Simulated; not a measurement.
Program: an electronic-structure code.

The input (input.yaml):

```yaml
crystal:
  lattice:
    - [6.68, 0.0, 0.0]
    - [-3.34, 5.78505, 0.0]
    - [0.0, 0.0, 15.15]
  atoms:
    - { symbol: Ta, position: [0.01097263, 0.01018932, 0.17468734] }
    - { symbol: S, position: [0.35417376, 0.19039538, 0.28246337] }
    - { symbol: S, position: [0.32081504, 0.16548041, 0.07367401] }
    - { symbol: Ta, position: [0.01099831, 0.49145065, 0.18507355] }
    - { symbol: S, position: [0.33717023, 0.68800594, 0.28076941] }
    - { symbol: S, position: [0.3279193, 0.67519194, 0.07016336] }
    - { symbol: Ta, position: [0.52832946, 0.02169452, 0.1752681] }
    - { symbol: S, position: [0.85254553, 0.15382061, 0.28582714] }
    - { symbol: S, position: [0.86814546, 0.19770379, 0.07622986] }
    - { symbol: Ta, position: [0.49863861, 0.49364878, 0.17100432] }
    - { symbol: S, position: [0.85777581, 0.68885432, 0.29145267] }
    - { symbol: S, position: [0.84263603, 0.66214346, 0.07133296] }
    - { symbol: "N", position: [0.52174798, 0.51520333, 0.30922682] }
basis:
  ecutwfc: 420.0
kpoints:
  mp_grid: { grid: [2, 2, 1] }
hamiltonian:
  xc: pbe
scf:
  occupations: { method: fermi_dirac, width: 0.15 }
  lower_state_search: "off"
  max_iter: 77
md:
  timestep: 4
  n_steps: 25
  ensemble: nve
  temperature: 750.0
  initial_velocities: maxwell_boltzmann
  seed: 996713
  masses: [{ species: Ta, mass: 0.0 }]
```

Run as:

```bash
$ dft run input.yaml --threads 1 --pin off --max-ram 3072MiB --backend cpu --events-out ev --progress --plain --runs-dir out
```

What does the program answer?

The input was rejected before any iteration.

```
Error: invalid value for `md.masses[].mass`: must be finite and > 0; got 0 u
```

Time and hardware: the PBE dynamics run behind this (13 atoms in its input) lasted 0.02 s of wall time on one thread of Arm Neoverse V1. The host was shared with other jobs. The program was a development build.
